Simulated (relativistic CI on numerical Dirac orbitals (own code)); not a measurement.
Calculated at this level of theory: Dirac-Coulomb-Breit CI, KLI orbitals optimised for each configuration, a model potential for QED, unscaled Slater integrals (own radial code, finite nucleus).

The strongest absorption lines from the ground level of an ion, among the configurations computed and to levels below about 42800 eV (vacuum wavelength in nm, gf): 0.03080 (0.048), 0.03127 (1.5e-05), 0.03177 (0.06), 0.03832 (0.13), 0.04185 (0.0011), 0.04220 (0.27), 0.11933 (0.57), 3.5345 (0.0048).

(1) Which ion is it?
A. Mt105+
B. Fm96+
C. Mt103+
D. Pa87+

Answers

(1) A. Mt105+ has 4 electrons and the ground level 2s² ¹S0; the strongest line goes to 2s2p ¹P°1. The pattern of lines fixes the number of electrons, and along that sequence the line energies rise steadily with the charge (about as its square where n changes within one kind of shell, about linearly where n is kept but much faster in heavy ions where fine structure, which grows about as Z⁴, sets the gap, and irregularly where shells cross), which fixes Z. Configurations outside the model, such as inner-shell arrays, can give stronger lines. At this charge energies of transitions that change n are usually good to better than 1 %, and those within a shell (Δn = 0) to a few per cent.

LS names give the leading component of a level, which can be under half, so a name can repeat, a term be missing and a line seem to break the LS rules.

Cost: the run behind this needed 0.68 s on one thread (processor not recorded).
